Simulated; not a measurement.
Input (wB97X-V/def2-TZVP):

Input:
```yaml
crystal:
  periodic: [false, false, false]
  atoms:
    - {symbol: C, position_ang: [2.37374542, -0.43558128, -0.51488565]}
    - {symbol: C, position_ang: [1.54771850, -0.30890128, 0.72797045]}
    - {symbol: C, position_ang: [0.24263927, -0.06408444, 0.81699341]}
    - {symbol: C, position_ang: [-0.74107523, 0.14853751, -0.29812615]}
    - {symbol: C, position_ang: [-1.36562067, 1.54618005, -0.20085044]}
    - {symbol: C, position_ang: [-1.82633131, -0.93515893, -0.26760860]}
    - {symbol: H, position_ang: [1.79183517, -0.30308973, -1.42549594]}
    - {symbol: H, position_ang: [3.17966101, 0.30418967, -0.52028920]}
    - {symbol: H, position_ang: [2.85260631, -1.41806762, -0.56200635]}
    - {symbol: H, position_ang: [2.09629166, -0.43534193, 1.65737021]}
    - {symbol: H, position_ang: [-0.19155265, -0.00611147, 1.81331768]}
    - {symbol: H, position_ang: [-0.22262041, 0.07806496, -1.25689449]}
    - {symbol: H, position_ang: [-2.08724085, 1.70763570, -1.00476117]}
    - {symbol: H, position_ang: [-1.89124772, 1.66869321, 0.74988160]}
    - {symbol: H, position_ang: [-0.60227793, 2.32311795, -0.26316869]}
    - {symbol: H, position_ang: [-2.55025129, -0.78477525, -1.07161268]}
    - {symbol: H, position_ang: [-1.39185176, -1.92976585, -0.37795084]}
    - {symbol: H, position_ang: [-2.36980760, -0.91049919, 0.68065155]}
basis:
  gaussian:
    orbitals: def2-TZVP
hamiltonian:
  xc: {name: wB97X-V}
relax: {f_tol: 0.003, max_steps: 100}
```

Output:

```
Functional definition: wB97X-V
integrals: 0.28 GiB planned
1608 factors; their error is unknown
integrals: 0.32 GiB planned
522 factors; integrals over basis functions are off by at most 3.4e-7 eV
0.40 GiB of the device are held for the grids
1.71 GiB of device memory are held for the factors and their scratch space
mean field: 1.82 GiB planned
mean field evaluation 1: about -6411.7762 eV, gradient 5.2e1 eV
mean field evaluation 2: about -6415.3321 eV, gradient 3.6e1 eV
mean field evaluation 4: about -6418.2274 eV, gradient 2.1e0 eV
mean field evaluation 8: about -6418.2538 eV, gradient 1.2e-1 eV
mean field evaluation 16: about -6418.2079 eV, gradient 7.2e-4 eV
mean field -6418.20788342 eV, -235.8647892981 hartree, gradient 4.2e-5 eV, S^2 0.000000; 0 other end points of the search recorded, 0 dependent functions left out
the calculation of the forces begins
reference -6418.20788101 eV, -235.8647892095 hartree; 24, 24 occupied and 234, 234 virtual orbitals, 1608 factors
relax step   1: F+E_penalty+E_count = -6418.20788342 eV  Δ(F+E_penalty+E_count) = +0.000e0 eV  max|allowed force component| = 1.154e-1 eV/Å  Δτ_max = 0.0000 Å  (30 SCF iters, accepted)
these checks for a lower state are left out or cut short: starts, cluster_reference, orbital_swaps, neighbouring_geometries, increment
integrals: 0.28 GiB planned
1608 factors; their error is unknown
integrals: 0.32 GiB planned
522 factors; integrals over basis functions are off by at most 3.4e-7 eV
0.40 GiB of the device are held for the grids
1.70 GiB of device memory are held for the factors and their scratch space
mean field: 1.82 GiB planned
mean field -6418.20996575 eV, -235.8648658222 hartree, gradient 2.1e-5 eV, S^2 0.000000; 0 other end points of the search recorded, 0 dependent functions left out
the calculation of the forces begins
reference -6418.20996334 eV, -235.8648657336 hartree; 24, 24 occupied and 234, 234 virtual orbitals, 1608 factors
relax step   2: F+E_penalty+E_count = -6418.20996575 eV  Δ(F+E_penalty+E_count) = -2.082e-3 eV  max|allowed force component| = 6.853e-2 eV/Å  Δτ_max = 0.0083 Å  (33 SCF iters, accepted)
these checks for a lower state are left out or cut short: starts, cluster_reference, orbital_swaps, neighbouring_geometries, increment
integrals: 0.28 GiB planned
1608 factors; their error is unknown
integrals: 0.32 GiB planned
522 factors; integrals over basis functions are off by at most 3.4e-7 eV
0.40 GiB of the device are held for the grids
1.70 GiB of device memory are held for the factors and their scratch space
mean field: 1.82 GiB planned
mean field evaluation 32: about -6418.2102 eV, gradient 2.1e-5 eV
mean field -6418.21017917 eV, -235.8648736654 hartree, gradient 2.1e-5 eV, S^2 0.000000; 0 other end points of the search recorded, 0 dependent functions left out
the calculation of the forces begins
reference -6418.21017676 eV, -235.8648735768 hartree; 24, 24 occupied and 234, 234 virtual orbitals, 1608 factors
relax step   3: F+E_penalty+E_count = -6418.21017917 eV  Δ(F+E_penalty+E_count) = -2.134e-4 eV  max|allowed force component| = 9.254e-3 eV/Å  Δτ_max = 0.0029 Å  (33 SCF iters, accepted)
these checks for a lower state are left out or cut short: starts, cluster_reference, orbital_swaps, neighbouring_geometries, increment
integrals: 0.28 GiB planned
1608 factors; their error is unknown
integrals: 0.32 GiB planned
522 factors; integrals over basis functions are off by at most 3.4e-7 eV
0.40 GiB of the device are held for the grids
1.70 GiB of device memory are held for the factors and their scratch space
mean field: 1.82 GiB planned
mean field -6418.21018633 eV, -235.8648739284 hartree, gradient 2.1e-5 eV, S^2 0.000000; 0 other end points of the search recorded, 0 dependent functions left out
the calculation of the forces begins
reference -6418.21018392 eV, -235.8648738398 hartree; 24, 24 occupied and 234, 234 virtual orbitals, 1608 factors
relax step   4: F+E_penalty+E_count = -6418.21018633 eV  Δ(F+E_penalty+E_count) = -7.158e-6 eV  max|allowed force component| = 2.752e-3 eV/Å  Δτ_max = 0.0008 Å  (33 SCF iters, accepted)
integrals: 0.28 GiB planned
1608 factors; their error is unknown
integrals: 0.32 GiB planned
522 factors; integrals over basis functions are off by at most 3.4e-7 eV
0.40 GiB of the device are held for the grids
1.70 GiB of device memory are held for the factors and their scratch space
mean field: 1.82 GiB planned
mean field evaluation 64: about -6418.2102 eV, gradient 1.6e-4 eV
mean field -6418.21018633 eV, -235.8648739284 hartree, gradient 2.1e-5 eV, S^2 0.000000; 1 other end points of the search recorded, 0 dependent functions left out
the calculation of the forces begins
reference -6418.21018392 eV, -235.8648738398 hartree; 24, 24 occupied and 234, 234 virtual orbitals, 1608 factors
Total energy: -6418.21018392 eV, -235.8648738398 hartree
Atom 0 at     2.378833    -0.436241    -0.516408 Å, force     0.001083    -0.000545    -0.001257 eV/Å
Atom 1 at     1.547788    -0.309275     0.728315 Å, force     0.001805     0.002752     0.001215 eV/Å
Atom 2 at     0.242674    -0.064586     0.814348 Å, force     0.000113     0.000589     0.000781 eV/Å
Atom 3 at    -0.741828     0.148634    -0.305399 Å, force    -0.002474    -0.000950     0.000277 eV/Å
Atom 4 at    -1.366814     1.544241    -0.201016 Å, force     0.001782    -0.000217     0.000048 eV/Å
Atom 5 at    -1.827343    -0.932801    -0.267414 Å, force     0.000754    -0.000238    -0.000757 eV/Å
Atom 6 at     1.797594    -0.303953    -1.430297 Å, force     0.000177    -0.000171     0.001017 eV/Å
Atom 7 at     3.183937     0.306641    -0.517081 Å, force    -0.000863    -0.000498     0.000372 eV/Å
Atom 8 at     2.856723    -1.421061    -0.559154 Å, force    -0.000461     0.000799     0.000163 eV/Å
Atom 9 at     2.094873    -0.434737     1.662117 Å, force    -0.000285    -0.001852    -0.001260 eV/Å
Atom 10 at    -0.194458    -0.006332     1.813187 Å, force    -0.000580     0.000410    -0.001417 eV/Å
Atom 11 at    -0.223046     0.077988    -1.267068 Å, force    -0.000499    -0.000002     0.001004 eV/Å
Atom 12 at    -2.092860     1.708251    -1.003897 Å, force     0.000387     0.000069     0.000695 eV/Å
Atom 13 at    -1.891083     1.660160     0.754534 Å, force     0.000415     0.000020    -0.000856 eV/Å
Atom 14 at    -0.602847     2.324605    -0.261662 Å, force    -0.000876     0.000027     0.000072 eV/Å
Atom 15 at    -2.556383    -0.782920    -1.070350 Å, force    -0.000036    -0.000494     0.000681 eV/Å
Atom 16 at    -1.394088    -1.931158    -0.376304 Å, force    -0.000850     0.000371     0.000085 eV/Å
Atom 17 at    -2.367051    -0.902412     0.686085 Å, force     0.000408    -0.000070    -0.000864 eV/Å
Dipole moment:     0.023490    -0.002876    -0.062347 e Å
```
